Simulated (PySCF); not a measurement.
Isomers of [C6H6F3O]+ (charge +1), one GFN2-xTB conformer each. Single-point energies are computed at PBE0/pcSseg-1 (PySCF, gas phase, no added dispersion term), electronic only.

```csv
SMILES,GFN2-xTB relative energy (kcal/mol)
FC(F)(F)OC1=CCC[CH+]1,0.0
F[C+]1CCC=C1OC(F)F,3.3
```

Conformers: `[F:1][C:2]([F:3])([F:4])[O:5][C:6]1=[CH:7][CH2:8][CH2:9][CH+:10]1` (charge +1) with C2–O5–C6–C7 0°; `[F:1][C+:2]1[CH2:3][CH2:4][CH:5]=[C:6]1[O:7][CH:8]([F:9])[F:10]` (charge +1) with C5–C6–O7–C8 0°, C6–O7–C8–F9 58°.

Question: What does PBE0/pcSseg-1 give for the same structures?

Answer: 
```csv
SMILES,PBE0/pcSseg-1 E (Eh),PBE0/pcSseg-1 (kcal/mol),GFN2-xTB (kcal/mol),point group
FC(F)(F)OC1=CCC[CH+]1,-605.99974,0.0,0.0,Cs
F[C+]1CCC=C1OC(F)F,-605.99500,3.0,3.3,Cs
```

Both levels put the same isomer lowest. Neighbours under 5.0 kcal/mol apart (FC(F)(F)OC1=CCC[CH+]1 and F[C+]1CCC=C1OC(F)F) can change places with a better method, another conformer or zero-point energy.

Question: Which frontier levels and rotational constants go with these structures?

Answer: 
```json
{"SMILES": "FC(F)(F)OC1=CCC[CH+]1", "HOMO (eV, PBE0/pcSseg-1)": "-13.70", "LUMO (eV)": "-9.13", "A, B, C (MHz)": "3350, 818.1, 747.5"}
{"SMILES": "F[C+]1CCC=C1OC(F)F", "HOMO (eV, PBE0/pcSseg-1)": "-13.40", "LUMO (eV)": "-8.69", "A, B, C (MHz)": "2379, 921.0, 756.8"}
```

Question: As an exercise, what shares would exp(−E/RT) give at 1000 K from these electronic energies alone (no entropy, no degeneracies)?

Answer: RT = 1.987 kcal/mol: FC(F)(F)OC1=CCC[CH+]1 81.7 %, F[C+]1CCC=C1OC(F)F 18.3 %.

Cost: of two timed runs behind this (PBE0/pcSseg-1 NMR shielding; inputs of 16 atoms), the shorter took 47 s of wall time and the longer 86 s, on one thread of Intel Xeon Platinum 8375C (where recorded). Some hosts were shared with other jobs, which can slow a run.
